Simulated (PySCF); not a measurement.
From one molecule to another.

First species: C7H8O5.
Geometry (GFN2-xTB, Å), atoms numbered from 1 in this order:
```xyz
20
C7H8O5 angstrom
C      1.8252   -1.7842    0.9007
C      1.5420   -1.5207   -0.3604
C      0.3174   -0.8199   -0.8876
O      0.7091    0.2553   -1.7455
C      0.9360    1.4528   -1.1953
O      1.1762    2.4128   -1.8656
C      0.9130    1.5332    0.3456
O      1.5871    2.3073    0.9542
O      0.0870    0.6794    0.9846
C     -0.6245   -0.2533    0.1776
O     -1.6872    0.3385   -0.4782
C     -2.7273    0.7925    0.3730
H      2.7419   -2.2832    1.1642
H      1.1781   -1.5211    1.7196
H      2.2315   -1.7855   -1.1506
H     -0.2519   -1.4921   -1.5416
H     -0.9628   -1.0306    0.8818
H     -3.1579   -0.0454    0.9303
H     -2.3628    1.5469    1.0744
H     -3.4751    1.2279   -0.2843
```

Second species: C3H11O2PSi2.
SMILES: `CC1(C)O[Si@@H](P)O[SiH2]1`

Levels: PBE0/pcSseg-1 for HOMO energy, LUMO energy and HOMO–LUMO gap. Geometries: GFN2-xTB. All species are isolated and taken at one optimised geometry, non-relativistic unless stated. Electronic properties by PySCF.

The conformers computed, where there is a choice (atom-mapped SMILES and torsion angles):
- `[CH2:1]=[CH:2][C@@H:3]1[O:4][C:5](=[O:6])[C:7](=[O:8])[O:9][C@H:10]1[O:11][CH3:12]`: C1–C2–C3–O4 128°, O9–C10–O11–C12 -66°

The conformers of `CC1(C)O[Si@@H](P)O[SiH2]1` aren't listed.

| property | column X | column Y |
| --- | --- | --- |
| HOMO energy | -8.05 eV | -7.49 eV |
| LUMO energy | -1.79 eV | 0.19 eV |
| HOMO–LUMO gap | 6.26 eV | 7.68 eV |

(1) Which column belongs to which species?

(2) How does each property change from the first species to the second?

Results:

(1) Column X is the first species and column Y the second. The first has 20 atoms and 90 electrons, the second 19 and 88.

(2) HOMO energy +0.56 eV; LUMO energy +1.98 eV; HOMO–LUMO gap +1.42 eV.

Run times: of two timed runs behind this (PBE0/pcSseg-1 NMR shielding; inputs of 19 to 20 atoms), the shorter needed 56 s of wall time and the longer 2 min, on one thread of Arm Neoverse V1 or Intel Xeon at 2.5 GHz. The hosts were shared, so the times are rough.
